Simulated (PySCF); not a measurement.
C$_{3}$H$_{7}$O (SMILES C[C](C)O), doublet, geometry from GFN2-xTB. Base run: WB97X/STO-3G run with PySCF.

PySCF was given this input:
```python
from pyscf import gto, scf, dft

mol = gto.Mole()
mol.atom = '''
    C     1.308612   -0.668082    0.052672
    C    -0.002269   -0.005917   -0.173843
    C    -1.270293   -0.627103    0.294917
    O     0.060232    1.371573   -0.290969
    H     1.538362   -0.772410    1.120951
    H     1.312213   -1.666400   -0.383086
    H     2.095429   -0.073487   -0.403560
    H    -2.131528   -0.199102   -0.221686
    H    -1.429941   -0.487379    1.374245
    H    -1.249572   -1.697379    0.103190
    H    -0.833119    1.730179   -0.304772
'''
mol.basis = 'sto-3g'
mol.charge = 0
mol.spin = 1
mol.verbose = 4
mol.build()

mf = dft.UKS(mol)
mf.xc = 'wb97x'
mf.kernel()
```

Variants of this job, named by their change:

| change | ΔE vs base (mEh) | grid points | electrons on the grid |
|---|---|---|---|
| base | 0.000 | 125096 | 32.99999 |
| grids.prune = off | -0.001 | 196304 | 32.99999 |
| grids.atom_grid = (50, 194) | 0.029 | 72680 | 32.99999 |
| grids.radi_method = mura_knowles | 0.000 | 119696 | 32.99999 |
| grids.atom_grid = (75, 302) | 0.000 | 160304 | 32.99999 |
| grids.level = 4 | -0.005 | 224040 | 33.00000 |
| grids.level = 5 | -0.004 | 336696 | 33.00000 |
| grids.atom_grid = (99, 590) | -0.004 | 357672 | 33.00000 |
| grids.level = 1 | 0.045 | 38024 | 33.00003 |
| grids.level = 0 | -27.827 | 8688 | 33.00515 |
| small_rho_cutoff = 0 | 0.000 | 125096 | 32.99999 |

Open shells are given as the SCF converged; they aren't shown to be the lowest states, and a large step between rows can be another state.
